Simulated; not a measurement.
Relaxation of SiH5 (start shape: pentagonal planar). Method: frozen-core CCSD(T)/def2-TZVP, unrestricted.

Input:
```yaml
crystal:
  periodic: [false, false, false]
  atoms:
    - { symbol: Si, position_ang: [0.0, 0.0, 0.0] }
    - { symbol: H, position_ang: [1.4118, 0.0, 0.0] }
    - { symbol: H, position_ang: [0.4363, 1.3427, 0.0] }
    - { symbol: H, position_ang: [-1.1422, 0.8298, 0.0] }
    - { symbol: H, position_ang: [-1.1422, -0.8298, 0.0] }
    - { symbol: H, position_ang: [0.4363, -1.3427, 0.0] }
basis:
  gaussian: { orbitals: def2-TZVP }
correlation:
  method: ccsd_t
scf:
  omitted_lower_state_checks: [cluster_reference, increment]
magnetization:
  spin_polarized: true
  initial_magnetization: 1
relax:
  f_tol: 0.004
  max_steps: 150
  escape_saddle: false
```

Output:

```
[...]
these checks for a lower state are left out or cut short: starts, cluster_reference, orbital_swaps, neighbouring_geometries, increment
integrals: 0.05 GiB planned
516 factors; integrals over basis functions are off by at most 5.8e-4 eV
mean field: 0.11 GiB planned
mean field evaluation 192: about -7933.0719 eV, gradient 6.0e-1 eV
mean field -7933.07440972 eV, -291.5351073263 hartree, gradient 1.3e-6 eV, S^2 1.884240; 0 other end points of the search recorded, 0 dependent functions left out
5 core orbitals not correlated
reference -7933.07440972 eV, -291.5351073263 hartree; 5, 4 occupied and 57, 58 virtual orbitals, 516 factors
densities: 0.30 GiB planned
second order -3.67732952 eV of doubles, -0.00000000 eV of singles
coupled cluster: 0.22 GiB planned
cycle   1  -4.31013442 eV  change   -6.3e-1 eV  update   7.0e-2  0.09 s
cycle   2  -4.62831199 eV  change   -3.2e-1 eV  update   3.4e-2  0.08 s
cycle   3  -4.66968494 eV  change   -4.1e-2 eV  update   1.2e-2  0.08 s
cycle   4  -4.67374626 eV  change   -4.1e-3 eV  update   4.1e-3  0.07 s
cycle   5  -4.67484497 eV  change   -1.1e-3 eV  update   2.7e-3  0.07 s
cycle   6  -4.67633829 eV  change   -1.5e-3 eV  update   2.0e-3  0.07 s
cycle   7  -4.67770044 eV  change   -1.4e-3 eV  update   1.1e-3  0.07 s
cycle   8  -4.67730288 eV  change    4.0e-4 eV  update   2.5e-4  0.07 s
cycle   9  -4.67733165 eV  change   -2.9e-5 eV  update   7.8e-5  0.07 s
cycle  10  -4.67735060 eV  change   -1.9e-5 eV  update   2.4e-5  0.08 s
cycle  11  -4.67735287 eV  change   -2.3e-6 eV  update   7.4e-6  0.08 s
cycle  12  -4.67735094 eV  change    1.9e-6 eV  update   1.9e-6  0.08 s
cycle  13  -4.67735100 eV  change   -5.6e-8 eV  update   6.0e-7  0.08 s
perturbative tasks: 0 of 3264
perturbative tasks: 164 of 3264
perturbative tasks: 328 of 3264
perturbative tasks: 492 of 3264
perturbative tasks: 656 of 3264
perturbative tasks: 820 of 3264
perturbative tasks: 984 of 3264
perturbative tasks: 1148 of 3264
perturbative tasks: 1312 of 3264
perturbative tasks: 1476 of 3264
perturbative tasks: 1640 of 3264
perturbative tasks: 1804 of 3264
perturbative tasks: 1968 of 3264
perturbative tasks: 2132 of 3264
perturbative tasks: 2296 of 3264
perturbative tasks: 2460 of 3264
perturbative tasks: 2624 of 3264
perturbative tasks: 2788 of 3264
perturbative tasks: 2952 of 3264
perturbative tasks: 3116 of 3264
perturbative correction -0.16163882 eV, -0.0059401171 hartree
the calculation of the forces begins
relax step   4: F+E_penalty+E_count = -7937.91339954 eV  Δ(F+E_penalty+E_count) = -5.797e-3 eV  max|allowed force component| = 1.381e-2 eV/Å  Δτ_max = 0.0155 Å  (31 SCF iters, accepted)
these checks for a lower state are left out or cut short: starts, cluster_reference, orbital_swaps, neighbouring_geometries, increment
integrals: 0.05 GiB planned
516 factors; integrals over basis functions are off by at most 5.8e-4 eV
mean field: 0.11 GiB planned
mean field -7933.07375617 eV, -291.5350833089 hartree, gradient 2.1e-6 eV, S^2 1.883705; 0 other end points of the search recorded, 0 dependent functions left out
5 core orbitals not correlated
reference -7933.07375617 eV, -291.5350833089 hartree; 5, 4 occupied and 57, 58 virtual orbitals, 516 factors
densities: 0.30 GiB planned
second order -3.67892539 eV of doubles, -0.00000000 eV of singles
coupled cluster: 0.22 GiB planned
cycle   1  -4.31172246 eV  change   -6.3e-1 eV  update   7.0e-2  0.09 s
cycle   2  -4.62938071 eV  change   -3.2e-1 eV  update   3.4e-2  0.08 s
cycle   3  -4.67054354 eV  change   -4.1e-2 eV  update   1.2e-2  0.08 s
cycle   4  -4.67456728 eV  change   -4.0e-3 eV  update   4.1e-3  0.08 s
cycle   5  -4.67565709 eV  change   -1.1e-3 eV  update   2.7e-3  0.07 s
cycle   6  -4.67713961 eV  change   -1.5e-3 eV  update   2.0e-3  0.08 s
cycle   7  -4.67849213 eV  change   -1.4e-3 eV  update   1.0e-3  0.08 s
cycle   8  -4.67809502 eV  change    4.0e-4 eV  update   2.5e-4  0.08 s
cycle   9  -4.67812436 eV  change   -2.9e-5 eV  update   7.7e-5  0.08 s
cycle  10  -4.67814300 eV  change   -1.9e-5 eV  update   2.4e-5  0.07 s
cycle  11  -4.67814537 eV  change   -2.4e-6 eV  update   7.4e-6  0.07 s
cycle  12  -4.67814341 eV  change    2.0e-6 eV  update   1.9e-6  0.08 s
cycle  13  -4.67814338 eV  change    2.7e-8 eV  update   6.0e-7  0.07 s
perturbative tasks: 0 of 3264
perturbative tasks: 164 of 3264
perturbative tasks: 328 of 3264
perturbative tasks: 492 of 3264
perturbative tasks: 656 of 3264
perturbative tasks: 820 of 3264
perturbative tasks: 984 of 3264
perturbative tasks: 1148 of 3264
perturbative tasks: 1312 of 3264
perturbative tasks: 1476 of 3264
perturbative tasks: 1640 of 3264
perturbative tasks: 1804 of 3264
perturbative tasks: 1968 of 3264
perturbative tasks: 2132 of 3264
perturbative tasks: 2296 of 3264
perturbative tasks: 2460 of 3264
perturbative tasks: 2624 of 3264
perturbative tasks: 2788 of 3264
perturbative tasks: 2952 of 3264
perturbative tasks: 3116 of 3264
perturbative correction -0.16154336 eV, -0.0059366089 hartree
the calculation of the forces begins
relax step   5: F+E_penalty+E_count = -7937.91344291 eV  Δ(F+E_penalty+E_count) = -4.337e-5 eV  max|allowed force component| = 7.013e-5 eV/Å  Δτ_max = 0.0013 Å  (27 SCF iters, accepted)
these checks for a lower state are left out or cut short: cluster_reference, increment
integrals: 0.05 GiB planned
516 factors; integrals over basis functions are off by at most 5.8e-4 eV
mean field: 0.11 GiB planned
mean field evaluation 224: about -7931.6822 eV, gradient 7.9e-1 eV
mean field evaluation 256: about -7932.2783 eV, gradient 4.3e-4 eV
mean field evaluation 288: about -7932.2569 eV, gradient 1.5e0 eV
mean field -7933.07375617 eV, -291.5350833089 hartree, gradient 2.1e-6 eV, S^2 1.883705; 7 other end points of the search recorded, 0 dependent functions left out
5 core orbitals not correlated
reference -7933.07375617 eV, -291.5350833089 hartree; 5, 4 occupied and 57, 58 virtual orbitals, 516 factors
densities: 0.30 GiB planned
second order -3.67892539 eV of doubles, -0.00000000 eV of singles
coupled cluster: 0.22 GiB planned
cycle   1  -4.31172246 eV  change   -6.3e-1 eV  update   7.0e-2  0.10 s
cycle   2  -4.62938071 eV  change   -3.2e-1 eV  update   3.4e-2  0.08 s
cycle   3  -4.67054354 eV  change   -4.1e-2 eV  update   1.2e-2  0.08 s
cycle   4  -4.67456728 eV  change   -4.0e-3 eV  update   4.1e-3  0.08 s
cycle   5  -4.67565709 eV  change   -1.1e-3 eV  update   2.7e-3  0.08 s
cycle   6  -4.67713961 eV  change   -1.5e-3 eV  update   2.0e-3  0.08 s
cycle   7  -4.67849213 eV  change   -1.4e-3 eV  update   1.0e-3  0.08 s
cycle   8  -4.67809502 eV  change    4.0e-4 eV  update   2.5e-4  0.08 s
cycle   9  -4.67812435 eV  change   -2.9e-5 eV  update   7.7e-5  0.08 s
cycle  10  -4.67814300 eV  change   -1.9e-5 eV  update   2.4e-5  0.08 s
cycle  11  -4.67814537 eV  change   -2.4e-6 eV  update   7.4e-6  0.07 s
cycle  12  -4.67814342 eV  change    2.0e-6 eV  update   1.9e-6  0.08 s
cycle  13  -4.67814337 eV  change    4.6e-8 eV  update   6.0e-7  0.08 s
perturbative tasks: 0 of 3264
perturbative tasks: 164 of 3264
perturbative tasks: 328 of 3264
perturbative tasks: 492 of 3264
perturbative tasks: 656 of 3264
perturbative tasks: 820 of 3264
perturbative tasks: 984 of 3264
perturbative tasks: 1148 of 3264
perturbative tasks: 1312 of 3264
perturbative tasks: 1476 of 3264
perturbative tasks: 1640 of 3264
perturbative tasks: 1804 of 3264
perturbative tasks: 1968 of 3264
perturbative tasks: 2132 of 3264
perturbative tasks: 2296 of 3264
perturbative tasks: 2460 of 3264
perturbative tasks: 2624 of 3264
perturbative tasks: 2788 of 3264
perturbative tasks: 2952 of 3264
perturbative tasks: 3116 of 3264
perturbative correction -0.16154336 eV, -0.0059366088 hartree
the calculation of the forces begins
Total energy: -7937.91344290 eV, -291.7129385157 hartree
Atom 0 at     0.000000     0.000000     0.000000 Å, force    -0.000001    -0.000000    -0.000000 eV/Å
Atom 1 at     1.599053     0.000000    -0.000000 Å, force     0.000001    -0.000000    -0.000000 eV/Å
Atom 2 at     0.494123     1.520744     0.000000 Å, force     0.000070     0.000039     0.000000 eV/Å
Atom 3 at    -1.293649     0.939885    -0.000000 Å, force    -0.000070    -0.000058     0.000000 eV/Å
Atom 4 at    -1.293649    -0.939885     0.000000 Å, force    -0.000070     0.000058    -0.000000 eV/Å
Atom 5 at     0.494123    -1.520744     0.000000 Å, force     0.000070    -0.000039     0.000000 eV/Å
Dipole moment:     0.000000     0.000000     0.000000 e Å
Checks for a lower state left out: cluster_reference, increment
```

Vibrations at the relaxed geometry, end of the output:

```
the calculation of the forces begins
WARN: phonons: modes at or below zero, which the zero-point energy, F, S and C_V leave out: 5, the lowest at -1975.26 cm⁻¹ …
Total energy: -7937.91343673 eV, -291.7129382889 hartree
Atom 0 at     0.000000     0.000000     0.000000 Å, force    -0.000000     0.000000    -0.000000 eV/Å
Atom 1 at     1.599053     0.000000     0.000000 Å, force    -0.000001    -0.000000     0.000000 eV/Å
Atom 2 at     0.494123     1.520744     0.000000 Å, force     0.000069     0.000037     0.000000 eV/Å
Atom 3 at    -1.293649     0.939885     0.000000 Å, force    -0.000068    -0.000059     0.000000 eV/Å
Atom 4 at    -1.293649    -0.939885     0.000000 Å, force    -0.000068     0.000059    -0.000000 eV/Å
Atom 5 at     0.494123    -1.520744     0.000000 Å, force     0.000069    -0.000037     0.000000 eV/Å
Dipole moment:     0.000000    -0.000000     0.000000 e Å
Vibrations: -1975.26 -1975.24 -679.41 -679.36 -493.19 700.22 700.23 1319.91 1319.92 1653.14 1653.24 1744.30 cm⁻¹, zero-point energy 0.563567 eV
Checks for a lower state left out: cluster_reference, increment
```

Outcome: the intended bonds are there, in a shape that is pentagonal planar; saddle of order 5, 1975i, 1975i, 679i, 679i, 493i cm⁻¹. <S²> of the reference determinant is 1.88 against 0.75 for a pure state, so the energy is that of a mixture of spin states. The symmetry of the start probably held the run here. Following one of the 1975i modes down leads 132.1 kcal/mol lower, to a very flat minimum (lowest mode 15 cm⁻¹; its symmetry is not resolved) (separated H4Si + H (closest contact H···H 4.1 Å), [H].[SiH4]; C2v). At that end: Which piece holds the spin is not read from the run. At that end: Distances between the pieces and their soft modes are only loosely converged. <S²> of the reference = 0.75. Bonds are judged by distance (1.2 times the sum of covalent radii, 1.32 for bridging hydrogen, 1.5 where pieces are held stiffly; atoms across a flat four-ring of two O, N, S or halogen bridges, and doubly bridged s-block atoms, are not joined).
